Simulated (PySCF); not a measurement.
Worked example: entropy of an ideal gas

H₃Ti, SMILES [TiH3+] (composition and charge only), charge +1, multiplicity 1. The relaxed structure is not a trihydride but a dihydrogen complex, TiH⁺ with a stretched H₂ unit bound side-on.

Geometry: PBE-D3(BJ)/def2-TZVPD. The multiplicity is an assumed one; other spin states were not compared.

PBE-D3(BJ)/def2-TZVPD in PySCF 2.14.0 gives the harmonic wavenumbers 228, 602, 839, 1660, 1767, 2150 cm⁻¹ and the rotational temperatures 7.6727, 3.9939, 2.9109 K. The molar mass is 50.89 g/mol, the symmetry number 1, the spin multiplicity 1.

Task: Work out the entropy at 298.15 K and 1 atm in the rigid-rotor, harmonic-oscillator model.

Result: 
Translation (Sackur–Tetrode at 1 atm): S = R[1.5 ln M + 2.5 ln T − 1.16487] = 157.8 J/(mol K).
Rotation: q = (√π/σ) T^1.5/√(θA θB θC) = 966, S = R[ln q + 3/2] = 69.6 J/(mol K).
Vibration: with u = 1.4388 ν/T, each mode gives R[u/(e^u − 1) − ln(1 − e^−u)]:
```tsv
ν (cm⁻¹)	modes	u	S (J/(mol K))
228	1	1.10	7.93
602	1	2.91	1.87
839	1	4.05	0.74
1660	1	8.01	0.02
1767	1	8.53	0.02
```
The stiffer modes add less than 0.005 each. Sum 10.6 J/(mol K).
Spin: R ln 1 = 0.0 J/(mol K).
Total 238.0 J/(mol K); the program's own thermochemistry gives 238.0. Translation makes up 66 % and vibration 4 %. Anharmonicity, hindered rotation and orbital degeneracy are left out.
